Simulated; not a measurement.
Molecule: SiF$_{2}$, net charge 0, triplet state. 
Structure (B3LYP-D3(BJ)/def2-TZVP minimum search):
```xyz
3

Si     0.0011    -0.0027     0.4926
F      1.1125    -0.7543    -0.3897
F     -1.1142     0.7585    -0.3765
```
Charge 0, spin multiplicity 3.

Wanted: vertical electron affinity (to the doublet state of charge -1; a negative value means that the extra electron is unbound and the number depends on the basis; each state is the SCF solution reached for its spin), in eV. Conventions: valence correlation only, UHF/UKS for unpaired electrons, spin-orbit terms neglected. No relativistic terms. Anions need diffuse functions: plain sets have none, and the def2-D sets add few, on some elements no p functions. CBS(X,Y): correlation extrapolated as X^-3; Hartree-Fock from the larger set. [CCSD(T)-MP2]/basis is that difference in the basis named.

```
level                                        program  vertical electron affinity (eV)
-------------------------------------------  -------  -------------------------------
SVWN5/def2-TZVPD                             unnamed                             3.20
r2SCAN/def2-TZVPD                            unnamed                             2.73
CAM-B3LYP/def2-TZVPD                         unnamed                             3.12
RI-MP2/CBS(aug-cc-pV(T+d)Z,aug-cc-pV(Q+d)Z)  unnamed                             2.93
```

Question: Estimate the value at RI-MP2/CBS(aug-cc-pV(T+d)Z,aug-cc-pV(Q+d)Z)+[CCSD(T)-MP2]/aug-cc-pV(T+d)Z as computed with an electronic-structure code.

Answer: 3.17 eV, so RI-MP2/CBS(aug-cc-pV(T+d)Z,aug-cc-pV(Q+d)Z) differs from it by -0.24 eV.
